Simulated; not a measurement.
Cartesian coordinates (Å):
```xyz
65

Ge    -0.0174     0.0071    -0.0126
Si    -1.3882    -1.3886     1.3806
Si    -1.4044     1.3787    -1.4127
Si     1.3802    -1.3806    -1.3869
Si     1.3693     1.3913     1.3746
Si    -2.7360    -2.7385    -0.0045
Si    -2.7558    -0.0192    -2.7420
Si    -2.7246    -0.0321     2.7715
Ge    -2.7612     2.7750    -0.0002
Si    -0.0022    -2.7258    -2.7425
Si     0.0030    -2.7431     2.7184
Ge     0.0251     2.7278    -2.7995
Si    -0.0043     2.7315     2.7444
Si     2.7269    -2.7353    -0.0054
Si     2.7654    -0.0161    -2.7213
Si     2.7211     0.0010     2.7170
Si     2.7242     2.7460     0.0001
Si    -4.0987    -1.4751    -1.4594
Ge    -4.1525     1.4612     1.5385
Si    -1.4738    -4.0775    -1.4843
Si    -1.4737    -1.4680    -4.0935
Si    -1.4624     1.4582     4.0980
Si    -1.4555     4.1213     1.5068
Si     1.4697    -4.0951     1.4568
Si     1.4694    -1.4773     4.0674
Si     1.5460     1.4253    -4.1342
Si     1.4865     4.1077    -1.4773
Si     4.0757    -1.4685     1.4604
Si     4.0850     1.4825    -1.4587
H     -3.6047    -3.6253     0.8586
H     -3.6392     0.8364    -3.6216
H     -3.5615    -0.9190     3.6652
H     -3.6675     3.6874    -0.8839
H      0.8606    -3.6047    -3.6195
H     -0.8617    -3.6184     3.5971
H     -0.8530     3.6269    -3.7241
H      0.8735     3.5854     3.6316
H      3.6069    -3.6028    -0.8764
H      3.6705    -0.8995    -3.5499
H      3.5966     0.8651     3.5962
H      3.6012     3.6137     0.8743
H     -4.7510    -2.4458    -2.4158
H     -5.1903    -0.7420    -0.7284
H     -5.3261     0.7424     0.8243
H     -4.7604     2.4670     2.5631
H     -2.4490    -4.6913    -2.4621
H     -0.7634    -5.1994    -0.7782
H     -2.4276    -2.4471    -4.7372
H     -0.7594    -0.7296    -5.1922
H     -2.4426     2.4258     4.7196
H     -0.7326     0.7654     5.2157
H     -2.4231     4.7443     2.4852
H     -0.7265     5.2347     0.8059
H      0.7556    -5.2071     0.7390
H      2.4420    -4.7206     2.4295
H      0.7537    -0.7717     5.1859
H      2.4523    -2.4446     4.6850
H      0.8519     0.6998    -5.2536
H      2.5290     2.3946    -4.7473
H      0.7397     5.2051    -0.7704
H      2.4737     4.7510    -2.4222
H      4.6988    -2.4366     2.4390
H      5.1903    -0.7575     0.7436
H      5.2073     0.7904    -0.7356
H      4.6994     2.4540    -2.4398
```
Charge 0, multiplicity 1.

Question: What is the computed HOMO, dipole moment and HOMO–LUMO gap (PBE0-D3(BJ)/def2-SVP // PBE-D3(BJ)/def2-SVP run with an electronic-structure code)?

Answer: 
The HOMO comes out as -7.09 eV and the dipole moment is 0.16 D. The HOMO–LUMO gap comes out as 5.28 eV.
